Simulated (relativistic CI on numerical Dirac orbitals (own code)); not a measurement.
**Line list: Electric-dipole lines, Pa16+**

Calculated at this level of theory: Dirac-Coulomb-Breit CI, separate exchange-only KLI orbitals for each configuration, model QED, unscaled Slater integrals (own radial code, finite nucleus).

Configurations in the expansion (outside the closed core [Kr] 4d10): 4f14.5s2.5p6.5d7, 4f14.5s2.5p6.5d6.5f, 4f14.5s2.5p5.5d8, 4f14.5s2.5p6.5d6.6s, 4f14.5s2.5p4.5d9, 4f14.5s2.5p6.5d6.5g, 4f14.5s2.5p6.5d6.6p, 4f14.5s2.5p6.5d5.6s2, 4f14.5s.5p6.5d8, 4f14.5s2.5p6.5d5.5f.6s, 4f14.5s2.5p6.5d6.6d, 4f14.5s2.5p6.5d5.6p2, 4f14.5p6.5d9, 4f14.5s2.5p6.5d6.7s, 4f14.5s.5p5.5d9, 4f13.5s2.5p6.5d8. Levels of other configurations are missing.

```
λ vac (nm)                             Lower                               Upper   A (s⁻¹)  E lower (cm⁻¹)  E upper (cm⁻¹)
    10.481       4f14.5s2.5p6.5d7 4F_9/2 [1]   4f14.5s2.5p6.5d6.5f 4H°_9/2 [199]  6.54e+09               0          954136
    10.526       4f14.5s2.5p6.5d7 4F_9/2 [1]  4f14.5s2.5p6.5d6.6p 4G°_11/2 [193]  2.33e+10               0          950020
    10.551       4f14.5s2.5p6.5d7 4F_9/2 [1]   4f14.5s2.5p6.5d6.6p 4F°_9/2 [190]  3.02e+10               0          947762
    10.641       4f14.5s2.5p6.5d7 4F_9/2 [1]   4f14.5s2.5p6.5d6.5f 4I°_9/2 [177]  5.48e+09               0          939760
    10.688       4f14.5s2.5p6.5d7 4F_9/2 [1]   4f14.5s2.5p6.5d6.5f 2G°_7/2 [170]  2.45e+10               0          935617
    10.689       4f14.5s2.5p6.5d7 4F_9/2 [1]   4f14.5s2.5p6.5d6.5f 2H°_9/2 [169]  3.36e+09               0          935576
    10.738       4f14.5s2.5p6.5d7 4F_9/2 [1]   4f14.5s2.5p6.5d6.5f 4H°_7/2 [162]  9.53e+09               0          931300
    11.133       4f14.5s2.5p6.5d7 2P_3/2 [2]   4f14.5s2.5p6.5d6.5f 6H°_5/2 [137]  6.97e+09           18242          916449
    11.200       4f14.5s2.5p6.5d7 4F_9/2 [1]  4f14.5s2.5p6.5d6.5f 4G°_11/2 [110]  2.21e+10               0          892887
    11.202       4f14.5s2.5p6.5d7 4F_7/2 [4]   4f14.5s2.5p6.5d6.5f 4H°_9/2 [199]  4.68e+09           61425          954136
    11.259       4f14.5s2.5p6.5d7 2D_5/2 [3]   4f14.5s2.5p6.5d6.5f 6H°_5/2 [137]  6.92e+09           28257          916449
    11.289       4f14.5s2.5p6.5d7 4F_9/2 [1]   4f14.5s2.5p6.5d6.5f 4F°_9/2 [104]  1.06e+10               0          885827
    11.329       4f14.5s2.5p6.5d7 2D_5/2 [3]   4f14.5s2.5p6.5d6.5f 6H°_7/2 [129]  9.56e+09           28257          910978
    11.449       4f14.5s2.5p6.5d7 4F_9/2 [1]    4f14.5s2.5p6.5d6.6p 4F°_9/2 [91]  7.41e+09               0          873444
    11.519       4f14.5s2.5p6.5d7 4F_9/2 [1]    4f14.5s2.5p6.5d6.6p 4D°_7/2 [86]  6.15e+09               0          868133
    11.584       4f14.5s2.5p6.5d7 4F_9/2 [1]    4f14.5s2.5p6.5d6.5f 6F°_9/2 [83]  3.66e+09               0          863230
    11.611       4f14.5s2.5p6.5d7 2P_3/2 [2]       4f14.5s2.5p5.5d8 4D°_5/2 [96]  5.89e+09           18242          879484
    11.836       4f14.5s2.5p6.5d7 4F_9/2 [1]   4f14.5s2.5p6.5d6.5f 6G°_11/2 [72]  2.95e+09               0          844850
    12.274       4f14.5s2.5p6.5d7 4F_9/2 [1]       4f14.5s2.5p5.5d8 4F°_9/2 [54]  2.40e+09               0          814702
    48.572  4f14.5s2.5p6.5d6.6s 4G_11/2 [31]   4f14.5s2.5p6.5d6.5f 4H°_9/2 [199]  7.86e+08          748254          954136
    49.206   4f14.5s2.5p6.5d6.6s 6D_9/2 [20]    4f14.5s2.5p6.5d6.6p 4F°_9/2 [91]  2.05e+09          670218          873444
    49.449   4f14.5s2.5p6.5d6.6s 6D_7/2 [25]   4f14.5s2.5p6.5d6.6p 6F°_7/2 [156]  1.23e+09          724914          927144
    49.663   4f14.5s2.5p6.5d6.6s 6D_9/2 [26]   4f14.5s2.5p6.5d6.5f 2G°_7/2 [170]  1.28e+09          734262          935617
    49.674   4f14.5s2.5p6.5d6.6s 6D_9/2 [26]   4f14.5s2.5p6.5d6.5f 2H°_9/2 [169]  9.52e+08          734262          935576
    50.023   4f14.5s2.5p6.5d6.6s 6D_9/2 [20]    4f14.5s2.5p6.5d6.5f 4F°_7/2 [88]  1.88e+09          670218          870125
    50.098  4f14.5s2.5p6.5d6.6s 4H_13/2 [32]  4f14.5s2.5p6.5d6.6p 4G°_11/2 [193]  2.90e+09          750410          950020
    50.123  4f14.5s2.5p6.5d6.6s 4G_11/2 [31]   4f14.5s2.5p6.5d6.6p 4F°_9/2 [190]  3.16e+09          748254          947762
    50.406  4f14.5s2.5p6.5d6.6s 4H_13/2 [32]  4f14.5s2.5p6.5d6.5f 4H°_13/2 [191]  9.63e+08          750410          948800
    50.527   4f14.5s2.5p6.5d6.6s 6D_9/2 [20]    4f14.5s2.5p6.5d6.6p 4D°_7/2 [86]  3.07e+09          670218          868133
    50.604   4f14.5s2.5p6.5d6.6s 6D_7/2 [25]   4f14.5s2.5p6.5d6.6p 6D°_5/2 [145]  2.45e+09          724914          922527
    50.751   4f14.5s2.5p6.5d6.6s 6D_9/2 [26]   4f14.5s2.5p6.5d6.5f 4H°_7/2 [162]  1.08e+09          734262          931300
    50.761   4f14.5s2.5p6.5d6.6s 4P_5/2 [22]      4f14.5s2.5p5.5d8 4D°_5/2 [103]  1.66e+09          686567          883569
    51.134   4f14.5s2.5p6.5d6.6s 4P_5/2 [22]   4f14.5s2.5p6.5d6.6p 4P°_3/2 [101]  4.86e+09          686567          882131
    51.239   4f14.5s2.5p6.5d6.6s 4P_1/2 [24]   4f14.5s2.5p6.5d6.6p 2P°_1/2 [127]  5.63e+09          714176          909339
    51.589  4f14.5s2.5p6.5d6.6s 4G_11/2 [31]  4f14.5s2.5p6.5d6.6p 4H°_11/2 [182]  1.47e+09          748254          942096
    51.810   4f14.5s2.5p6.5d6.6s 6D_9/2 [20]    4f14.5s2.5p6.5d6.5f 6F°_9/2 [83]  9.99e+08          670218          863230
    51.943   4f14.5s2.5p6.5d6.6s 6D_7/2 [25]   4f14.5s2.5p6.5d6.5f 2D°_5/2 [139]  1.52e+09          724914          917432
    52.011   4f14.5s2.5p6.5d6.6s 6D_9/2 [26]   4f14.5s2.5p6.5d6.5f 4I°_9/2 [153]  9.33e+08          734262          926530
    52.482   4f14.5s2.5p6.5d6.6s 4D_7/2 [29]   4f14.5s2.5p6.5d6.5f 2G°_7/2 [170]  8.35e+08          745077          935617
    52.520   4f14.5s2.5p6.5d6.6s 6D_9/2 [26]   4f14.5s2.5p6.5d6.5f 4D°_7/2 [149]  1.08e+09          734262          924664
    52.957  4f14.5s2.5p6.5d6.6s 2H_11/2 [34]  4f14.5s2.5p6.5d6.6p 4G°_11/2 [193]  6.24e+08          761189          950020
    52.987  4f14.5s2.5p6.5d6.6s 4H_13/2 [32]  4f14.5s2.5p6.5d6.5f 2I°_13/2 [176]  6.58e+08          750410          939137
    53.111   4f14.5s2.5p6.5d6.6s 2G_9/2 [33]   4f14.5s2.5p6.5d6.6p 4F°_9/2 [190]  1.06e+09          759477          947762
    54.183   4f14.5s2.5p6.5d6.6s 4D_7/2 [21]    4f14.5s2.5p6.5d6.5f 4F°_7/2 [88]  5.73e+08          685565          870125
    54.774   4f14.5s2.5p6.5d6.6s 4D_7/2 [21]    4f14.5s2.5p6.5d6.6p 4D°_7/2 [86]  8.72e+08          685565          868133
```

Terms are leading LS components. Brackets give the number of a level in order of energy, since labels repeat. The list gives strong lines, with weight on those to low levels, without lines whose two gauges differ by over a factor of 2.5, among the lowest 200 of 2896 levels, so that lines to higher ones, which can be the strongest, are missing. Levels whose partners in the same complex of configurations lie outside the list can be far off, and so can their lines. Rates are taken at the computed energies, electric ones in the length gauge.

At this charge energies of transitions that change n are usually good to better than 1 %, and those within a shell (Δn = 0) to a few per cent. Terms inside the open d or f shell come out 10 to 20 % too wide with unscaled integrals.

LS names give the leading component of a level, which can be under half, so a name can repeat, a term be missing and a line seem to break the LS rules.

The calculation behind this took 2.7 s of wall time on one thread (processor not recorded).
